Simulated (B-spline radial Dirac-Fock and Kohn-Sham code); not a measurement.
What relativity does to the binding energies of Es²³⁺

System: the Es²³⁺ ion in the configuration [Xe] 4f14 5d8.

Both columns are ΔSCF binding energies of the configuration average from a radial B-spline solver: non-relativistic Hartree-Fock with a point nucleus, and Dirac-Fock with a finite nucleus and the Coulomb interaction alone, averaged over the two j levels with weights 2j+1.

```
shell  Hartree-Fock (eV)  Dirac-Fock (eV)  shift (eV)  shift (%)
   1s           118203.9         139927.9   +21723.98     +18.38
   2s            21424.5          27509.9    +6085.40     +28.40
   2p            20769.9          22885.9    +2115.98     +10.19
   3s             6007.0           7596.1    +1589.08     +26.45
   3p             5683.1           6298.7     +615.60     +10.83
   4s             2009.2           2461.1     +451.88     +22.49
   4p             1854.4           2025.3     +170.83      +9.21
   4f             1165.6           1116.6      -49.00      -4.20
   5s              842.1            973.1     +131.02     +15.56
   5p              772.7            820.4      +47.70      +6.17
   5d              649.3            646.5       -2.78      -0.43
```

Relativity binds 1s, 2s, 2p, 3s, 3p, 4s, 4p, 5s, 5p more strongly, among those listed most of all 2s in relative terms, and 4f, 5d more weakly, because the contracted s and p shells screen the nucleus better.

Values without a named source are computed, but for edge energies of neutral atoms, which are taken from tables.
